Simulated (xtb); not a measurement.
Harmonic IR lines of one isomer of C$_{2}$H$_{4}$Si, unscaled. These are GFN2-xTB (xtb) values and carry that method's errors.

wavenumber (cm⁻¹): 533 (m), 684 (w), 786 (m), 794 (s), 2210 (w), 2243 (vs), 2257 (w)

Question: Identify which structure gives these lines.
(A) `C1=C[SiH2]1`
(B) `C#C[SiH3]`
(C) `C=C=[SiH2]`
(D) `C1=[SiH]C1`

Answer: B, `C#C[SiH3]`
